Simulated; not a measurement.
Exchange energies: the exact (Fock) value of the Kohn-Sham orbitals and density-functional approximations, in hartree. Species: Am [Rn] 5f7 7s2; Pd [Kr] 4d10. Method: non-relativistic Kohn-Sham, r2SCAN, spin-polarised, spherical densities, point nucleus; meta-GGA in the generalised Kohn-Sham scheme; computed with a radial shooting solver on a logarithmic mesh with Libxc functionals. Every spin shell is full or empty, so the densities are truly spherical. Functionals are evaluated on that one density, not self-consistently.

| functional | Am | Pd |
|---|---|---|
| exact | -454.834 | -139.033 |
| LDA | -438.80 | -132.12 |
| PBE | -453.31 | -138.50 |
| revPBE | -453.64 | -138.71 |
| RPBE | -453.77 | -138.79 |
| AM05 | -439.56 | -132.61 |
| G96 | -456.96 | -139.56 |
| TPSS | -452.69 | -138.75 |
| revTPSS | -450.77 | -137.84 |
| SCAN | -454.89 | -139.34 |
| r2SCAN | -453.83 | -138.97 |
| MS2 | -451.77 | -138.32 |
| MVS | -455.04 | -139.19 |

Cost: of two timed runs behind this, the shorter needed 0.29 s of wall time and the longer 1.2 s, on one thread (processor not recorded).
